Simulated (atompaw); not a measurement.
**Logarithmic derivatives: Fr (Z = 87), PAW (atompaw)**

atompaw 4.2.0.5 input, output lines left out:

```
Fr 87
LDA-PW scalarrelativistic loggrid 2001 logderivrange -4 5 226
7 7 6 4 0 0
7 0 1
7 1 0
6 2 0
0 0 0
c
c
c
c
c
v
v
c
c
c
c
v
v
c
c
c
v
c
2
3.00 2.40 2.85 2.30
n
n
y
2.9
n
modrrkj vanderbiltortho sinc
bessel
2.65
3.00
2.65
3.00
3.00
3.00
```

The phase is arctan(r·u′/u) with u = r·R(r), unwrapped; energies in Ry, scanned from -4 to 5 Ry. A pole is an energy at which the radial function vanishes at the test radius. The pseudo phase is shifted by a multiple of π to meet the all-electron one at the reference energy, and phase errors are pseudo minus all-electron; the curves can meet again beyond the range given. Levels narrower than the energy grid can be missing from the lists of poles.

For each channel, where are the poles, and over which energies does the pseudopotential scatter like the atom?

| channel | radius (bohr) | reference energy (Ry) | poles, all-electron | poles, pseudo | unbroken range about the reference energy with phases within 0.05 rad | phase error 1 Ry above the reference energy (rad) |
| --- | --- | --- | --- | --- | --- | --- |
| s | 3.00 | -0.17 | -1.90, 3.95 | -1.90, 3.40 | below 3.7 | -0.023 |
| p | 3.00 | -0.05 | -0.31 | -0.31 | below 2.0 | -0.001 |
| d | 3.00 | -0.02 | 1.87 | 1.10 | below 0.0 | -0.180 |

Phases in the d channel:

| E (Ry) | all-electron | pseudo |
| --- | --- | --- |
| -4.00 | 1.406 | 1.400 |
| -3.52 | 1.389 | 1.389 |
| -3.04 | 1.372 | 1.374 |
| -2.56 | 1.352 | 1.356 |
| -2.08 | 1.325 | 1.331 |
| -1.60 | 1.285 | 1.295 |
| -1.12 | 1.220 | 1.237 |
| -0.64 | 1.092 | 1.123 |
| -0.16 | 0.731 | 0.769 |
| 0.32 | -0.500 | -0.777 |
| 0.80 | -1.243 | -1.440 |
| 1.28 | -1.454 | -1.626 |
| 1.76 | -1.554 | -1.753 |
| 2.24 | -1.620 | -1.916 |
| 2.72 | -1.679 | -2.304 |
| 3.20 | -1.745 | -3.509 |
| 3.68 | -1.843 | -4.246 |
| 4.16 | -2.047 | -4.462 |
| 4.64 | -2.741 | -4.560 |

Timing: the atompaw run behind this took 85 s (wall time) on one thread (processor not recorded).
